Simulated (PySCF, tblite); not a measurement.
Isomers of C11H7F, one GFN2-xTB conformer each. Single-point energies are computed at PBE0/pcSseg-1 (PySCF, gas phase, no added dispersion term), electronic only.

Problem. Rank them by PBE0/pcSseg-1 energy, lowest first (kJ/mol).
A. `C#C[C@H]1C=Cc2ccc(F)cc21`
B. `C#Cc1cc(F)cc2c1CC=C2`

Solution. B (0.0), A (27.3).

GFN2-xTB itself gives, in the same order: 0.0, 23.2. Both levels put the same isomer lowest.

Problem. Which frontier levels, dipoles and rotational constants go with these structures?

Solution. 
```
                  SMILES  HOMO (eV, PBE0/pcSseg-1)  LUMO (eV)  dipole (D)       A, B, C (MHz)
    C#Cc1cc(F)cc2c1CC=C2                     -6.73      -1.30        2.39  1162, 993.5, 537.2
C#C[C@H]1C=Cc2ccc(F)cc21                     -6.53      -0.99        1.76  1645, 753.8, 550.2
```

Problem. What happens when harmonic zero-point energies from GFN2-xTB frequencies are added?

Solution. 
```
                  SMILES  ZPE (kJ/mol)  electronic (kJ/mol)  with ZPE (kJ/mol)
    C#Cc1cc(F)cc2c1CC=C2         359.9                  0.0                0.0
C#C[C@H]1C=Cc2ccc(F)cc21         360.3                 27.3               27.8
```

The zero-point energies span 0.4 kJ/mol. The order is unchanged.

Wall time of the runs with 19 atoms in the input: PBE0/pcSseg-1 NMR shielding in PySCF (2 runs), 60 to 61 s each. They ran on one thread of Arm Neoverse V1. The hosts were shared, so the times are rough.
